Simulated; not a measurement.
A made-up structure of CH6B2O, singlet:

| atom | x (Å) | y (Å) | z (Å) |
| --- | --- | --- | --- |
| B1 | -1.0707 | 0.7508 | -0.4587 |
| B2 | 0.1980 | 0.1556 | -0.3757 |
| C3 | 0.2351 | -0.6700 | 0.8667 |
| O4 | 1.1958 | 0.4149 | -1.4091 |
| H5 | -1.9256 | 0.1037 | -1.0417 |
| H6 | -1.2040 | 1.8246 | 0.1106 |
| H7 | -0.5763 | -1.5183 | 0.9787 |
| H8 | 1.0832 | -1.0643 | 0.7518 |
| H9 | 0.1835 | -0.0371 | 1.8652 |
| H10 | 1.8811 | 0.0402 | -1.2877 |

It is relaxed with PBE-D4/def2-SVP and then PBE0-D4/def2-TZVP. Atoms count as bonded within 1.22 times the sum of their covalent radii (H–H: 0.88 Å). The end point is not checked to be a true minimum.

Task: Does its bonding change? (Judge from chemistry; the calculation decides.)

Result: The calculation gives: No: no bond forms or breaks.

Where it ends: The first stage lowers the energy by 3.91 eV in 10 steps. It ends as CH₆B₂O ([BH2][B]([CH3])[OH]):
| atom | x (Å) | y (Å) | z (Å) |
| --- | --- | --- | --- |
| B1 | -1.3200 | 0.9273 | -0.5681 |
| B2 | 0.1630 | 0.1583 | -0.3569 |
| C3 | 0.4271 | -0.7670 | 0.8946 |
| O4 | 1.1319 | 0.3641 | -1.2952 |
| H5 | -2.2286 | 0.4094 | -1.1570 |
| H6 | -1.5571 | 2.0033 | -0.0926 |
| H7 | -0.3406 | -1.5420 | 0.9884 |
| H8 | 1.4041 | -1.2633 | 0.8728 |
| H9 | 0.3730 | -0.1799 | 1.8183 |
| H10 | 1.9472 | -0.1102 | -1.1044 |

Labels in which every atom is bracketed show which atoms are joined, not bond orders.

For scale, one of the runs: PBE0-D4/def2-TZVP relaxation, 160 basis functions, launched by `dft run in.yaml --threads 2 --pin off --events-out ev --progress --plain --max-ram 4352MiB`. Hardware: 2 CPU threads of an INTEL XEON PLATINUM 8581C, shared host. Wall time about 48 s.

Hardware used for the timed run behind this: 2 threads of Intel Xeon Platinum 8581C. The machine was shared, and the program was a development build.
